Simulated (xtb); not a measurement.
C$_{8}$H$_{14}$Pt, triplet, at the geometry of the source list (GFN-xTB shapes and energies of metal compounds can be far from the true ones) (the multiplicity is a formal guess); GFN0-xTB in xtb 6.7.1.

Here is a job for xtb.
```
$ xtb coord --gfn 0 --uhf 2 --json

# file coord
$coord
      0.3057576870       0.0963760324       0.0292907549  pt
     -2.6297428750      -3.0776079666       0.7303791472  c
     -2.5945939691      -2.5337447879      -1.9006865361  c
     -3.4795527133      -0.0353378785      -2.2283650462  c
     -3.9703145878       1.0023107365       0.1855711054  c
     -3.4835211381      -0.9046118959       2.0114244871  c
     -2.3245521059      -4.9129099788       1.5673388478  h
     -2.2963951866      -3.8990719129      -3.3884679141  h
     -3.8915130084       0.8634158663      -4.0130223983  h
     -4.9030834030       2.7818658281       0.5421624252  h
     -3.9249611608      -0.7929290819       4.0007391784  h
      1.8283100256       2.2965841593       2.8644468597  c
      1.6176055627       1.2528884206       4.6373879098  h
      0.7107259955       4.0341873309       2.9702715227  h
      3.8094988946       2.8104006925       2.6422150675  h
      2.1663820293       2.3897476572      -2.5095562935  c
      1.1538667717       4.1940581610      -2.5777754066  h
      2.0373137350       1.4728525415      -4.3605430326  h
      4.1490826792       2.7714723344      -2.1064777111  h
      3.5188590167      -2.1064777111       0.2023896679  c
      3.5441813467      -3.3009735945      -1.4832460352  h
      3.3506733916      -3.3094773621       1.8746083156  h
      5.3057840401      -1.0932065631       0.3099150844  h
$end
```

The log (banner, timings and long lists left out):

```
   ID    Z sym.   atoms
    1   78 pt     1
    2    6 c      2-6, 12, 16, 20
    3    1 h      7-11, 13-15, 17-19, 21-23

           -------------------------------------------------
          |                Calculation Setup                |
           -------------------------------------------------

molecular fragmentation (1/2 indicates fragments):
11111111111111111112222
# atoms in fragment 1/2:    19     4
 fragment masses (1/2) :      290.25       15.03
CMA distance (Bohr)    :   4.550
constraining FC (au)   :  0.0500

           -------------------------------------------------
          |                 G F N 0 - x T B                 |
           -------------------------------------------------

          ...................................................
          :                      SETUP                      :
          :.................................................:
          :  # basis functions                  70          :
          :  # atomic orbitals                  69          :
          :  # shells                           47          :
          :  # electrons                        56          :
          :  electronic temp.          300.0000000     K    :
          :  accuracy                    1.0000000          :
          :  -> integral cutoff          0.2500000E+02      :
          :  -> integral neglect         0.1000000E-07      :
          ...................................................

         :::::::::::::::::::::::::::::::::::::::::::::::::::::
         ::                     SUMMARY                     ::
         :::::::::::::::::::::::::::::::::::::::::::::::::::::
         :: total energy             -28.722772818538 Eh    ::
         :: gradient norm              0.082745088847 Eh/a0 ::
         :: HOMO-LUMO gap              0.072018315664 eV    ::
         ::.................................................::
         :: H0 energy                -29.022965150261 Eh    ::
         :: repulsion energy           0.421785820911 Eh    ::
         :: electrostat energy        -0.111911396208 Eh    ::
         :: -> Gsolv                   0.000000000000 Eh    ::
         ::    -> Gsasa                0.000000000000 Eh    ::
         ::    -> Gshift               0.000000000000 Eh    ::
         :: dispersion energy         -0.009682092980 Eh    ::
         :: short-range corr.          0.000000000000 Eh    ::
         :: add. restraining           0.000000000000 Eh    ::
         :: total charge              -0.000000000000 e     ::
         :::::::::::::::::::::::::::::::::::::::::::::::::::::

           -------------------------------------------------
          |                Property Printout                |
           -------------------------------------------------

    * Orbital Energies and Occupations

         #    Occupation            Energy/Eh            Energy/eV
      -------------------------------------------------------------
         1        2.0000           -0.6375504             -17.3486
       ...           ...                  ...                  ...
        17        2.0000           -0.5094711             -13.8634
        18        2.0000           -0.5086490             -13.8410
        19        2.0000           -0.4957172             -13.4892
        20        2.0000           -0.4956637             -13.4877
        21        2.0000           -0.4636195             -12.6157
        22        2.0000           -0.4593087             -12.4984
        23        2.0000           -0.4591608             -12.4944
        24        2.0000           -0.4305142             -11.7149
        25        2.0000           -0.4300958             -11.7035
        26        1.9865           -0.3935921             -10.7102
        27        1.5182           -0.3895846             -10.6011
        28        1.4953           -0.3894977             -10.5988
        29        0.8011           -0.2605210              -7.0891 (HOMO)
        30        0.1989           -0.2578743              -7.0171 (LUMO)
        31                         -0.2084565              -5.6724
        32                         -0.2079207              -5.6578
        33                         -0.1512542              -4.1158
        34                         -0.1511678              -4.1135
        35                         -0.1451612              -3.9500
        36                         -0.1196573              -3.2560
        37                         -0.1191209              -3.2414
        38                         -0.1183058              -3.2193
        39                         -0.1151396              -3.1331
        40                         -0.1149492              -3.1279
       ...                                ...                  ...
        69                          1.9108000              51.9955
      -------------------------------------------------------------
                  HL-Gap            0.0026466 Eh            0.0720 eV
             Fermi-level            0.0000000 Eh            0.0000 eV

     #   Z          covCN         q      C6AA      α(0)
     1  78 pt       6.354     0.577   278.772    30.189
     2   6 c        3.734    -0.116    25.510     7.294
     3   6 c        3.742    -0.120    25.574     7.301
     4   6 c        3.715    -0.113    25.479     7.296
     5   6 c        3.737    -0.120    25.583     7.304
     6   6 c        3.726    -0.116    25.513     7.297
     7   1 h        0.926     0.071     2.075     2.253
     8   1 h        0.926     0.071     2.074     2.252
     9   1 h        0.926     0.071     2.075     2.253
    10   1 h        0.926     0.071     2.072     2.251
    11   1 h        0.926     0.071     2.076     2.253
    12   6 c        3.683    -0.596    39.476     9.099
    13   1 h        0.924     0.156     1.353     1.819
    14   1 h        0.924     0.156     1.353     1.819
    15   1 h        0.925     0.169     1.272     1.764
    16   6 c        3.683    -0.596    39.471     9.099
    17   1 h        0.924     0.156     1.349     1.816
    18   1 h        0.924     0.155     1.355     1.821
    19   1 h        0.925     0.168     1.275     1.766
    20   6 c        3.683    -0.598    39.558     9.109
    21   1 h        0.924     0.157     1.346     1.815
    22   1 h        0.924     0.156     1.350     1.817
    23   1 h        0.925     0.169     1.272     1.764

 Mol. C6AA /au·bohr⁶  :       6112.044769
 Mol. C8AA /au·bohr⁸  :     218220.282895
 Mol. α(0) /au        :        121.449115

Wiberg/Mayer (AO) data.
largest (>0.10) Wiberg bond orders for each atom

 ---------------------------------------------------------------------------
     #   Z sym  total        # sym  WBO       # sym  WBO       # sym  WBO
 ---------------------------------------------------------------------------
     1  78 pt   4.071 --    20 c    0.814    12 c    0.800    16 c    0.732
                             3 c    0.318     5 c    0.315     2 c    0.282
                             6 c    0.269     4 c    0.260
     2   6 c    3.927 --     6 c    1.306     3 c    1.264     7 h    0.966
                             1 pt   0.282
     3   6 c    3.931 --     4 c    1.271     2 c    1.264     8 h    0.966
                             1 pt   0.318
     4   6 c    3.898 --     3 c    1.271     5 c    1.268     9 h    0.966
                             1 pt   0.260
     5   6 c    3.931 --     6 c    1.270     4 c    1.268    10 h    0.966
                             1 pt   0.315
     6   6 c    3.924 --     2 c    1.306     5 c    1.270    11 h    0.966
                             1 pt   0.269
     7   1 h    0.980 --     2 c    0.966
     8   1 h    0.981 --     3 c    0.966
     9   1 h    0.980 --     4 c    0.966
    10   1 h    0.981 --     5 c    0.966
    11   1 h    0.980 --     6 c    0.966
    12   6 c    3.780 --    15 h    0.969    13 h    0.957    14 h    0.956
                             1 pt   0.800
    13   1 h    0.984 --    12 c    0.957
    14   1 h    0.982 --    12 c    0.956
    15   1 h    0.974 --    12 c    0.969
    16   6 c    3.700 --    19 h    0.970    17 h    0.958    18 h    0.958
                             1 pt   0.732
    17   1 h    0.982 --    16 c    0.958
    18   1 h    0.983 --    16 c    0.958
    19   1 h    0.974 --    16 c    0.970
    20   6 c    3.792 --    23 h    0.969    22 h    0.956    21 h    0.956
                             1 pt   0.814
    21   1 h    0.983 --    20 c    0.956
    22   1 h    0.984 --    20 c    0.956
    23   1 h    0.974 --    20 c    0.969
 ---------------------------------------------------------------------------

Topologies differ in total number of bonds
Writing topology from bond orders to xtbtopo.mol

 dipole moment from electron density (au)
     X       Y       Z
  -1.6990  -0.8006   0.1606  total (Debye):    4.791

           -------------------------------------------------
          | TOTAL ENERGY              -28.722772818538 Eh   |
          | GRADIENT NORM               0.082745088847 Eh/α |
          | HOMO-LUMO GAP               0.072018315664 eV   |
           -------------------------------------------------

normal termination of xtb
```
